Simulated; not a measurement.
Pa3+, configuration [Xe] 4f14 5d10 5f3 6s1 6p6 (not the ground configuration). All-electron calculation, Dirac Kohn-Sham, HCTH/407, spin-unpolarised, spherical densities, point nucleus; open shells are shared between the two j in proportion to 2j + 1. Program: a radial shooting solver on a logarithmic mesh with Libxc functionals.

Spin-orbit splittings of the eigenvalues, e(l+1/2) - e(l-1/2), with zeta = 2 splitting/(2l+1) and mean radii in bohr:

[
 {"shell": "2p", "occ.": "6", "splitting (eV)": "3627", "zeta (eV)": "2418", "<r> j=l-1/2": "0.04660", "<r> j=l+1/2": "0.05669"},
 {"shell": "3p", "occ.": "6", "splitting (eV)": "833.8", "zeta (eV)": "555.8", "<r> j=l-1/2": "0.1406", "<r> j=l+1/2": "0.1587"},
 {"shell": "3d", "occ.": "10", "splitting (eV)": "170.3", "zeta (eV)": "68.14", "<r> j=l-1/2": "0.1369", "<r> j=l+1/2": "0.1423"},
 {"shell": "4p", "occ.": "6", "splitting (eV)": "216.5", "zeta (eV)": "144.3", "<r> j=l-1/2": "0.3240", "<r> j=l+1/2": "0.3603"},
 {"shell": "4d", "occ.": "10", "splitting (eV)": "40.00", "zeta (eV)": "16.00", "<r> j=l-1/2": "0.3574", "<r> j=l+1/2": "0.3683"},
 {"shell": "4f", "occ.": "14", "splitting (eV)": "10.34", "zeta (eV)": "2.953", "<r> j=l-1/2": "0.3588", "<r> j=l+1/2": "0.3643"},
 {"shell": "5p", "occ.": "6", "splitting (eV)": "50.51", "zeta (eV)": "33.67", "<r> j=l-1/2": "0.7106", "<r> j=l+1/2": "0.7900"},
 {"shell": "5d", "occ.": "10", "splitting (eV)": "7.456", "zeta (eV)": "2.982", "<r> j=l-1/2": "0.8897", "<r> j=l+1/2": "0.9182"},
 {"shell": "5f", "occ.": "3", "splitting (eV)": "0.7650", "zeta (eV)": "0.2186", "<r> j=l-1/2": "1.464", "<r> j=l+1/2": "1.499"},
 {"shell": "6p", "occ.": "6", "splitting (eV)": "8.528", "zeta (eV)": "5.685", "<r> j=l-1/2": "1.670", "<r> j=l+1/2": "1.880"},
 {"shell": "6d", "occ.": "0", "splitting (eV)": "0.7838", "zeta (eV)": "0.3135", "<r> j=l-1/2": "2.552", "<r> j=l+1/2": "2.635"},
 {"shell": "7p", "occ.": "0", "splitting (eV)": "1.743", "zeta (eV)": "1.162", "<r> j=l-1/2": "3.765", "<r> j=l+1/2": "4.080"}
]

The run behind this needed 0.23 s on one thread (processor not recorded).
